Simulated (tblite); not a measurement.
Compound: C₆H₅ClNO (doublet state).
Numbering: `[CH3:1][O:2][c:3]1[c:4][c:5]([Cl:6])[n:7][cH:8][cH:9]1` (hydrogens: H10, H11, H12 on C1; H13 on C8; H14 on C9)

Cartesian coordinates in Å at the GFN2-xTB level; atoms count from 1:
```
atom  x, y, z in Å
C1    -2.4512   -0.2764   -0.0413
O2    -1.5152    0.7527    0.1842
C3    -0.2093    0.4944    0.0121
C4     0.7027    1.5081    0.2383
C5     2.0428    1.3317    0.0883
Cl6    3.1850    2.5746    0.3638
N7     2.5222    0.1518   -0.2878
C8     1.6912   -0.8420   -0.5145
C9     0.3195   -0.7483   -0.3864
H10   -2.4217   -0.6243   -1.0785
H11   -2.2883   -1.1210    0.6353
H12   -3.4241    0.1669    0.1630
H13    2.1579   -1.7698   -0.8169
H14   -0.3123   -1.5990   -0.5867
```

Computed geometry: GFN2-xTB, gas phase. This method treats the open shell by occupation alone, without spin polarisation.

Take the most abundant isotopes and a rigid rotor. The values belong to one conformer with, in the numbering `[CH3:1][O:2][c:3]1[c:4][c:5]([Cl:6])[n:7][cH:8][cH:9]1`, C1–O2–C3–C4 180°.

(1) What are A, B and C (MHz)?

(2) What kind of rotor is it?

(3) Is it planar, by Δ = Ic − Ia − Ib?

(4) Give the other two planar moments, Paa and Pbb, and the rms extents of the mass along the axes.

(5) Where do the levels up to J = 4 lie, in cm⁻¹?

## Answers

(1) Ia = 142.81, Ib = 625.59, Ic = 765.17 u·Å²; 505379 MHz·u·Å²/I gives A = 3539, B = 807.8, C = 660.5 MHz.

(2) An asymmetric top; Ray's κ = -0.898.

(3) Not planar: Δ = Ic − Ia − Ib = -3.23 u·Å². For a rigid frame Δ = −2 Σ m c², so Σ m c² = 1.61 u·Å² lies off the ab plane, practically all of it from hydrogen. The atom farthest from that plane is 0.90 Å away.

(4) Paa = Σ m a² = (Ib + Ic − Ia)/2 = 623.98 and Pbb = Σ m b² = (Ia + Ic − Ib)/2 = 141.19 u·Å². With the mass M = 142.01 u, the rms extents √(P/M) along a, b and c are 2.10, 1.00, 0.11 Å.

(5) Above 0(0,0):
J = 1: 1(0,1) 0.0490, 1(1,1) 0.1401, 1(1,0) 0.1450
J = 2: 2(0,2) 0.1467, 2(1,2) 0.2331, 2(1,1) 0.2479, 2(2,1) 0.5212, 2(2,0) 0.5214
J = 3: 3(0,3) 0.2929, 3(1,3) 0.3726, 3(1,2) 0.4020, 3(2,2) 0.6681, 3(2,1) 0.6691, 3(3,1) 1.1360, 3(3,0) 1.1360
J = 4: 4(0,4) 0.4869, 4(1,4) 0.5583, 4(1,3) 0.6074, 4(2,3) 0.8639, 4(2,2) 0.8667, 4(3,2) 1.3323, 4(3,1) 1.3323, 4(4,1) 1.9868, 4(4,0) 1.9868
The levels of one J sum to (2J + 1)J(J + 1)(A + B + C)/3.

For this open shell read J as N, the rotation without spin; fine and hyperfine splittings come on top. Its GFN2-xTB frequencies are all real (lowest 87 cm⁻¹). No vibrational averaging or centrifugal distortion is included, and the geometry carries the error of its method.

On one thread, Arm Neoverse N1 (aarch64), no GPU, shared host with 64 logical CPUs at a one-minute load of 50, this took 0.19 s of wall time. These figures are those of the optimisation.
